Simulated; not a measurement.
Fl I, configuration [Rn] 5f14 6d10 7s2 7p2 (a chosen configuration; the ground configuration is not known).

Method: scalar-relativistic Kohn-Sham, r2SCAN, spin-unpolarised, spherical densities, finite nucleus; meta-GGA in the generalised Kohn-Sham scheme; Fermi nuclear charge, rms radius 6.1 fm (estimated from 0.836 A^(1/3) + 0.57 fm); computed with a radial shooting solver on a logarithmic mesh with Libxc functionals.

Energy parts (eV):
| part | energy |
|---|---|
| total | -1339814.60 |
| kinetic | 1802603.61 |
| electron-nucleus | -3596829.41 |
| Hartree | 473610.53 |
| exchange-correlation | -19199.33 |

Orbitals (lengths in bohr, moments of r in powers of bohr; <r^-3> diverges for s and p1/2; r(max) is where P^2 peaks):
orbital  occ.  eigenvalue (eV)      <r^2>    r(max)   <1/r>  <r^-3>
1s          2        -202026.8  0.0001318  0.005005   196.4       -
2s          2        -41551.05   0.001910   0.03306   46.36       -
2p          6        -30792.62   0.002035   0.03107   32.17  126800
3s          2        -11208.58    0.01248   0.09611   16.42       -
3p          6        -8340.794    0.01525    0.1053   12.61   33710
3d         10        -6661.470    0.01311   0.08761   11.29    2865
4s          2        -3242.512    0.05571    0.2134   7.154       -
4p          6        -2314.123    0.07141    0.2403   5.751    9883
4d         10        -1673.149    0.07724    0.2434   5.127   795.0
4f         14        -1088.024    0.06958    0.2051   4.754   186.1
5s          2        -858.7886     0.2149    0.4253   3.376       -
5p          6        -550.7892     0.2902    0.4891   2.743    2826
5d         10        -315.2426     0.3701    0.5368   2.350   203.5
5f         14        -100.0348     0.5240    0.5875   1.926   35.85
6s          2        -164.6390     0.8747    0.8368   1.558       -
6p          6         -79.3949      1.375     1.017   1.191   589.9
6d         10         -17.8063      2.739     1.292  0.8404   26.27
7s          2         -16.0353      5.311     1.886  0.5946       -
7p          2          -3.1902      14.95     2.824  0.3530   42.02

The highest occupied level is 7p at -3.190 eV. The density falls to 0.001 e/bohr^3 at r = 4.85 bohr.

Timing: the run behind this took 0.19 s on one thread (processor not recorded).
